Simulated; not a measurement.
Relaxation path of Al2Cl4 (start arrangement: three ligands on one centre, atom Al1). Method: PBE0-D3(BJ)/def2-TZVP, restricted.

```xyz
6

Al    -0.3233     0.0000    -0.6111
Al    -0.3233     0.0000     1.8089
Cl     1.7722     0.0000    -1.3739
Cl    -1.3711     1.8148    -1.3739
Cl    -1.3711    -1.8148    -1.3739
Cl     1.6168     0.0000     2.9239
```
Charge 0, spin multiplicity 1.

Energy above the end point at the optimiser's evaluations (trial steps that it rejected included):

```csv
evaluation,kcal/mol
1,32.41
2,9.94
3,2.66
4,1.26
5,1.01
6,1.03
7,0.88
8,0.85
9,0.84
10,0.82
11,0.78
12,0.50
13,0.26
14,0.14
15,0.03
16,0.00
17,0.00
18,0.00
19,0.00
```

Distances along the way (Å):

| evaluation | Al2–Cl3 |
|---|---|
| 1 | 3.81 |
| 4 | 3.05 |
| 8 | 2.94 |
| 11 | 2.74 |
| 15 | 2.36 |
| 19 | 2.34 |

Outcome: the atoms rearrange to a network that is three-dimensional, 6 bonds (1 Al with 3 neighbours, 1 Al with 4 neighbours, 3 Cl with 1 neighbour, 1 Cl with 2 neighbours); minimum (Cs). Another start of this set ends 8.59 kcal/mol lower at this level ([Cl][Al]([Cl])[Al]([Cl])[Cl]; D2d).
